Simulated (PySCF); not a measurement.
Choosing a molecule for a target property.

Each SMILES stands for a single optimised conformer of the isolated species, non-relativistic unless stated; the electronic structure was computed with PySCF and density fitting.

The conformers computed, where there is a choice (atom-mapped SMILES and torsion angles):
- `[CH2:1][C@H:2]([SH:3])[C:4]([CH3:5])=[O:6]`: C1–C2–C4–C5 -155°, H–S3–C2–C1 -60°
- `[CH3:1][S:2][C@H:3]1[CH:4][CH2:5][O:6]1`: C1–S2–C3–C4 -167°
- `[CH3:1][C:2]1[O:3][Si@@H:4]([PH2:5])[C@@H:6]1[CH3:7]`: H–P5–Si4–O3 -174°, H–P5–Si4–O3 -81°
- `[H]/[N:1]=[C:2]/[CH2:3][C:4](=[S:5])[O:6][CH2:7][F:8]`: N1–C2–C3–C4 0°, C2–C3–C4–S5 -91°, C3–C4–O6–C7 -161°, C4–O6–C7–F8 90°
- `[OH:1][SiH2:2][CH:3][C:4]([F:5])([F:6])[F:7]`: O1–Si2–C3–C4 2°, Si2–C3–C4–F5 -83°, H–O1–Si2–C3 -42°
- `[CH2:1][C:2](=[CH2:3])[S@@:4]([CH3:5])=[O:6]`: C1–C2–S4–C5 -100°

Problem. Wanted: isotropic g value between 2.0022 and 2.0032 (unrestricted B3LYP/pcH-1, mean-field spin–orbit) and smallest rotational constant above 1.9 GHz (GFN2-xTB), at GFN2-xTB geometries. Which candidate meets both?
A. `S(C)[C@H]1[CH]CO1` [radical]
B. `[CH2]C(=C)[S@@](C)=O` [radical]
C. `[H]/N=[C]/CC(=S)OCF` [radical]
D. `C[C@@H]1[C](O[Si@H]1P)C` [radical]
E. `O[SiH2][CH]C(F)(F)F` [radical]
F. `O=C(C)[C@H]([CH2])S` [radical]

Solution. B. Computed values:
```
                          species  isotropic g value  smallest rotational constant
    [H]/N=[C]/CC(=S)OCF [radical]            2.00205                     1.100 GHz
    O[SiH2][CH]C(F)(F)F [radical]            2.00243                     1.250 GHz
   [CH2]C(=C)[S@@](C)=O [radical]            2.00270                     2.035 GHz
C[C@@H]1[C](O[Si@H]1P)C [radical]            2.00311                     0.975 GHz
    O=C(C)[C@H]([CH2])S [radical]            2.00331                     1.859 GHz
      S(C)[C@H]1[CH]CO1 [radical]            2.00348                     1.736 GHz
```

Cost: 6 timed runs behind this (inputs of 11 to 17 atoms) took 37 to 96 s of wall time each (median 57 s), on one thread of various AMD EPYC and Arm Neoverse processors. The hosts were shared with other jobs.
